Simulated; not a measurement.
Two isomers of C2H5BO2: A = `CC1OB1O`, B = `CBOC=O`.

Isolated molecules relaxed with PBE0-D4/def2-TZVP; ΔE leaves out vibrations. CBS: MP2 limit from def2 TZ/QZ plus the TZ coupled-cluster correction, frozen cores. Functionals use def2-TZVPP. B3LYP here is the variant with VWN-RPA as its local correlation; programs differ in this. Each species was taken in one conformer, which may not be the lowest.

Which isomer does CCSD(T)/CBS put lower? Give the gap. (Estimate.)

Computed: A, by 21.4 kJ/mol.

Give E(B) − E(A) in kJ/mol with ωB97M-V, r2SCAN-D4, PBE0-D4, BLYP-D4, HF/def2-TZVPP, B3LYP, LDA (SPW92). (Estimate.)

The calculation gave: ωB97M-V 18.9, r2SCAN-D4 19.5, PBE0-D4 24.3, BLYP-D4 6.7, HF/def2-TZVPP -17.5, B3LYP 8.7, LDA (SPW92) 37.3. The order is the other way round with HF/def2-TZVPP.

Does the order hold for the free energy at 298.15 K (harmonic terms from PBE0-D4)? (Best estimate.)

The calculation gave: Yes: G(B) − G(A) = +7.0 kJ/mol, for one conformer each.

Largest T1 diagnostic: 0.015.

Leaving LDA and LC-ωPBE aside and taking each functional with its dispersion term where it has one, the values, not all of them listed here, spread over 17.8 kJ/mol, from BLYP-D4 to HSE06-D4. LDA lies +14.9 kJ/mol from PBE without D4. At CCSD(T), def2-SVP lies −13.3 kJ/mol from the extrapolated value and def2-TZVPP −4.7 kJ/mol.

Wall-clock times of runs on species here (10 atoms): BLYP-D4/def2-TZVPP single point (2 runs), 1.8 to 3 s each; r2SCAN-D4/def2-TZVPP single point (2 runs), 3.6 to 6.5 s each; wB97M-V/def2-TZVPP single point (2 runs), 8.5 to 15 s each; PBE0-D4/def2-TZVP vibrational analysis (2 runs), 1.9 to 2.9 min each. They ran on 2 threads of Arm Neoverse V1 or Intel Xeon Platinum 8488C. The hosts were shared, and the program was a development build.
